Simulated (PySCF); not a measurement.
CH5MgNO (SMILES C[O][Mg][NH2]), singlet, at a GFN2-xTB geometry (such geometries of metal compounds can be far from the true shape).

Here is a job for PySCF.
```python
from pyscf import gto, scf, dft, tdscf

mol = gto.M(
    atom='''
Mg    0.91986293    0.11420625    0.09575925
O    -0.39551637   -0.26933166   -0.92112658
C    -1.71280254   -0.49502796   -1.27611905
H    -2.33890647    0.38407749   -1.07390941
H    -1.75929014   -0.71125236   -2.35152557
H    -2.13157079   -1.35229538   -0.73283989
N     1.06622982    0.58732091    1.92059707
H     0.61890244   -0.12127200    2.49420422
H     0.54984709    1.44384201    2.09650707
''',
    basis='6-31g',
    verbose=4,
)

mf = dft.RKS(mol)
mf.xc = 'lc_wpbe'
mf.kernel()
td = mf.TDA()
td.nstates = 5
td.kernel(x0=td.get_init_guess(mf, 13), nstates=5)
td.analyze()
```

Give the excitation energies found at the level LC-WPBE/6-31G, TDA (PySCF).

3.81, 4.82, 4.96, 5.81, 6.20 eV

Predict the nuclear repulsion energy from LC-WPBE/6-31G, TDA.

139.0129 Eh

Estimate the HOMO-LUMO gap that LC-WPBE/6-31G, TDA returns for this input.

8.92 eV
